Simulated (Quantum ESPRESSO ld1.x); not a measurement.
Hg II, 79 electrons, occupied as [Xe] 4f14 5d10 6s1. Method: Dirac Kohn-Sham, PBE, spin-unpolarised, spherical densities, point nucleus; computed with ld1.x of Quantum ESPRESSO 7.5.

Radial electron density D(r) = 4 pi r^2 rho(r):

```
   r/bohr * D(r) (the largest magnitude, 148, reaches the edge; | marks zero)
0.0007421 |  *
0.0008709 |  *
  0.00103 |   *
 0.001219 |     *
  0.00143 |      *
 0.001692 |        *
 0.002001 |          *
 0.002348 |             *
 0.002778 |                *
 0.003286 |                   *
 0.003856 |                       *
 0.004562 |                           *
 0.005396 |                               *
 0.006333 |                                   *
 0.007491 |                                      *
 0.008862 |                                         *
   0.0104 |                                          *
   0.0123 |                                          *
  0.01455 |                                         *
  0.01708 |                                       *
   0.0202 |                                     *
   0.0239 |                                     *
  0.02804 |                                        *
  0.03317 |                                            *
  0.03924 |                                                  *
  0.04605 |                                                      *
  0.05447 |                                                      *
  0.06444 |                                                  *
  0.07562 |                                             *
  0.08945 |                                           *
   0.1058 |                                            *
   0.1242 |                                                 *
   0.1469 |                                                   *
   0.1738 |                                             *
   0.2039 |                                    *
   0.2412 |                            *
   0.2854 |                             *
   0.3349 |                                *
   0.3961 |                                *
   0.4686 |                          *
   0.5499 |                  *
   0.6505 |            *
   0.7695 |         *
    0.903 |       *
    1.068 |      *
    1.264 |    *
    1.483 |   *
    1.754 | *
    2.075 |*
    2.435 |*
    2.881 *
    3.407 *
    3.999 *
     4.73 *
    5.596 *
    6.566 *
    7.768 *
```

D(r) has 4 maxima, at r = 0.0112, 0.0511, 0.142, 0.369 bohr, and minima at 0.0221, 0.0909, 0.261 bohr, inside which lie 2.04, 11.02, 30.11 electrons.

The run behind this took 2.1 s (wall time) on one thread (processor not recorded).
